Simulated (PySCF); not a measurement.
FK, charge +1, doublet, at the geometry of the source list (a state made from the parent by changing its charge; the spin is typed, not shown lowest), atoms displaced at random by about 0.08 Å a coordinate.

PySCF was given this input:
```python
from pyscf import gto, scf, dft

mol = gto.Mole()
mol.atom = '''
    K    -0.48196197   -0.42106743   -0.74855182
    F     0.35496716    0.58930548    0.81794843
'''
mol.basis = 'def2-tzvp'
mol.charge = 1
mol.spin = 1
mol.verbose = 4
mol.build()

mf = dft.UKS(mol)
mf.xc = 'b3lyp'
mf.kernel()
g = mf.nuc_grad_method()
grad = g.kernel()
```

Q: What does this run give for the total energy, Mulliken (on the basis functions themselves) charges in atom order, number of basis functions, <S^2>, HOMO energy?

A: 
```json
{
 "total_energy": "-699.502752 Ha",
 "Mulliken (on the basis functions themselves) charges in atom order": "K1 0.97, F2 0.03",
 "number_of_basis_functions": "64",
 "<S^2>": "0.752",
 "HOMO energy": "-18.82 eV"
}
```

These values belong to the state on which the SCF converged, which isn't shown to be the lowest.
